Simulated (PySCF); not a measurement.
PySCF was given this input:
```python
from pyscf import gto, scf, dft, solvent

mol = gto.M(
    atom='''
Si    1.91322934    0.08945178   -0.13407762
F     1.40439454    0.18390563   -1.65680664
S     0.26678141    0.59953908    1.13605197
Ge   -1.36444943   -0.33377040   -0.02112056
H     2.29324858   -1.30166252    0.02227677
H     2.91463107    1.11433352    0.04542098
H    -2.58993106   -0.20714273    0.82919528
H    -1.57437714    0.36117541   -1.33183514
H    -1.07445382   -1.78615177   -0.27768471
''',
    basis='6-31g',
    verbose=4,
)

mf = dft.RKS(mol)
mf.xc = 'pbe'
mf = mf.PCM()
mf.with_solvent.method = 'IEF-PCM'
mf.with_solvent.eps = 46.826
mf.kernel()
```

Question: What HOMO-LUMO gap does PySCF with PBE/6-31G, IEF-PCM(dimethylsulfoxide) give?

Answer: 5.22 eV

Question: Predict the number of basis functions from PBE/6-31G, IEF-PCM(dimethylsulfoxide).

Answer: 72

Question: What nuclear repulsion energy does PBE/6-31G, IEF-PCM(dimethylsulfoxide) give?

Answer: 444.6440 Eh

Question: Estimate the Mulliken (on the basis functions themselves) charges in atom order that PBE/6-31G, IEF-PCM(dimethylsulfoxide) returns for this input.

Answer: Si1 0.75, F2 -0.43, S3 -0.44, Ge4 0.21, H5 -0.06, H6 -0.05, H7 0.01, H8 0.01, H9 0.00

Question: What is the computed total energy (PBE/6-31G, IEF-PCM(dimethylsulfoxide))?

Answer: -2866.3767 Eh
